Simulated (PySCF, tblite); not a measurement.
Isomers of C5H13ClOSi2, one GFN2-xTB conformer each. Single-point energies are computed at PBE0/pcSseg-1 (PySCF, gas phase, no added dispersion term), electronic only.

Question: Rank them by PBE0/pcSseg-1 energy, lowest first (kcal/mol).
A. `[CH2:1]=[C:2]([Cl:3])[SiH2:4][O:5][SiH2:6][CH:7]([CH3:8])[CH3:9]` with C1–C2–Si4–O5 -138°, C2–Si4–O5–Si6 27°, Si4–O5–Si6–C7 46°, O5–Si6–C7–C8 58°
B. `[CH2:1]=[C:2]([Cl:3])[SiH2:4][O:5][CH2:6][SiH:7]([CH3:8])[CH3:9]` with C1–C2–Si4–O5 0°, C2–Si4–O5–C6 180°, Si4–O5–C6–Si7 180°, O5–C6–Si7–C8 60°
C. `[CH3:1][C@H:2]([Cl:3])/[C:4](=[CH:5]/[O:6][SiH3:7])[CH2:8][SiH3:9]` with C1–C2–C4–C5 -129°, C4–C5–O6–Si7 -173°, C2–C4–C8–Si9 151°
D. `[CH3:1][CH2:2][O:3][CH2:4]/[CH:5]=[C:6](/[Cl:7])[SiH2:8][SiH3:9]` with C1–C2–O3–C4 178°, C2–O3–C4–C5 170°, O3–C4–C5–C6 -24°, C5–C6–Si8–Si9 84°
E. `[SiH3:1][CH2:2][C@@H:3]1[CH2:4][C@:5]1([Cl:6])[CH2:7][O:8][SiH3:9]` with Si1–C2–C3–C4 -82°, C4–C5–C7–O8 -137°, C5–C7–O8–Si9 -50°
F. `[SiH3:1][O:2][Si@H:3]([Cl:4])[CH2:5][CH:6]1[CH2:7][CH2:8][CH2:9]1` with Si1–O2–Si3–Cl4 75°, O2–Si3–C5–C6 48°, Si3–C5–C6–C7 74°, C5–C6–C7–C8 133°, C6–C7–C8–C9 -13°, C7–C8–C9–C6 13°, C5–C6–C9–C8 -134°

Answer: F (0.0), A (31.3), B (55.2), C (69.9), E (80.0), D (96.5).

As drawn, the lowest has a four-membered ring and an Si–O bond, which the highest lacks; the highest has an Si–Si bond and a C=C bond outside aromatic rings, which the lowest lacks. GFN2-xTB itself gives, in the same order: 0.0, 45.5, 93.0, 65.3, 69.4, 117.3. Both levels put the same isomer lowest; measured from each level's own lowest isomer, the values differ by up to 37.8 kcal/mol (C=C(Cl)[SiH2]OC[SiH](C)C: 93.0 against 55.2).

Q: Which frontier levels, dipoles and rotational constants go with these structures?

A: 
```
                          SMILES  HOMO (eV, PBE0/pcSseg-1)  LUMO (eV)  dipole (D)       A, B, C (MHz)
        [SiH3]O[Si@H](Cl)CC1CCC1                     -7.89       0.15        1.86  1146, 673.6, 526.3
       C=C(Cl)[SiH2]O[SiH2]C(C)C                     -7.67      -0.79        1.79  1347, 618.0, 596.9
        C=C(Cl)[SiH2]OC[SiH](C)C                     -7.48      -0.45        2.25  2000, 398.1, 374.1
 C[C@H](Cl)/C(=C/O[SiH3])C[SiH3]                     -6.76      -0.07        3.32  1390, 524.7, 449.4
[SiH3]C[C@@H]1C[C@]1(Cl)CO[SiH3]                     -7.69       0.42        1.43  1355, 592.2, 480.2
       CCOC/C=C(/Cl)[SiH2][SiH3]                     -7.10      -0.60        4.12  1308, 662.3, 489.3
```

Q: What happens when harmonic zero-point energies from GFN2-xTB frequencies are added?

A: 
```json
{"SMILES": "[SiH3]O[Si@H](Cl)CC1CCC1", "ZPE (kcal/mol)": "104.7", "electronic (kcal/mol)": "0.0", "with ZPE (kcal/mol)": "0.0"}
{"SMILES": "C=C(Cl)[SiH2]O[SiH2]C(C)C", "ZPE (kcal/mol)": "102.2", "electronic (kcal/mol)": "31.3", "with ZPE (kcal/mol)": "28.8"}
{"SMILES": "C=C(Cl)[SiH2]OC[SiH](C)C", "ZPE (kcal/mol)": "101.5", "electronic (kcal/mol)": "55.2", "with ZPE (kcal/mol)": "52.0"}
{"SMILES": "C[C@H](Cl)/C(=C/O[SiH3])C[SiH3]", "ZPE (kcal/mol)": "99.3", "electronic (kcal/mol)": "69.9", "with ZPE (kcal/mol)": "64.5"}
{"SMILES": "[SiH3]C[C@@H]1C[C@]1(Cl)CO[SiH3]", "ZPE (kcal/mol)": "100.0", "electronic (kcal/mol)": "80.0", "with ZPE (kcal/mol)": "75.3"}
{"SMILES": "CCOC/C=C(/Cl)[SiH2][SiH3]", "ZPE (kcal/mol)": "100.3", "electronic (kcal/mol)": "96.5", "with ZPE (kcal/mol)": "92.1"}
```

The zero-point energies span 5.4 kcal/mol. The order is unchanged.

Wall time of the runs with 22 atoms in the input: PBE0/pcSseg-1 NMR shielding in PySCF (6 runs), 64 s to 2.3 min each. They ran on one thread of various Arm Neoverse and Intel Xeon processors. Each time covers all that its run computed. The hosts were shared, so the times are rough.
